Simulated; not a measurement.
Isolated molecules relaxed with PBE0-D4/def2-TZVP; ΔE leaves out vibrations. CBS: MP2 limit from def2 TZ/QZ plus the TZ coupled-cluster correction, frozen cores. DFT in def2-TZVPP. For Se outer-core shells are correlated without core-valence functions, which leaves a few kJ/mol of doubt a bond. Scalar relativity is left out up to krypton. One conformer a species, not always the lowest.

Reaction (ligand exchange at the Si–O bond): `C[SiH](O)O[SiH3]` + `O[SiH](F)[SeH]` → `F[SiH]([SeH])O[SiH3]` + `C[SiH](O)O`

| level | ΔE (kJ/mol) |
| --- | --- |
| CAM-B3LYP-D4 | 3.2 |
| CAM-B3LYP | 4.4 |
| MP2/def2-SVP | 2.0 |
| CCSD/def2-SVP | 2.3 |

Problem. What does CCSD(T)/CBS give? (Estimate.)

Solution. Computed: +1.6 kJ/mol. The listed levels differ from it by 1.6, 2.8, 0.4, 0.7 kJ/mol.

Largest T1 diagnostic among the species: 0.011.

Leaving LDA and LC-ωPBE aside and taking each functional with its dispersion term where it has one, the values, not all of them listed here, spread over 1.5 kJ/mol, from BHLYP-D4 to B2PLYP.

CCSD(T)/CBS has its own doubt, a few kJ/mol and more with outer-core shells, so smaller differences from it don't rank the levels.

Wall times of runs on species here (7 to 13 atoms): PBE0-D4/def2-TZVPP single point (4 runs), 1.9 to 4.1 s each; PBE0-D4/def2-TZVP vibrational analysis (4 runs), 67 s to 3.4 min each. They ran on 2 to 4 threads of Arm Neoverse V1 or Intel Xeon 6975P-C (where recorded). Some hosts were shared with other jobs. The program was a development build.
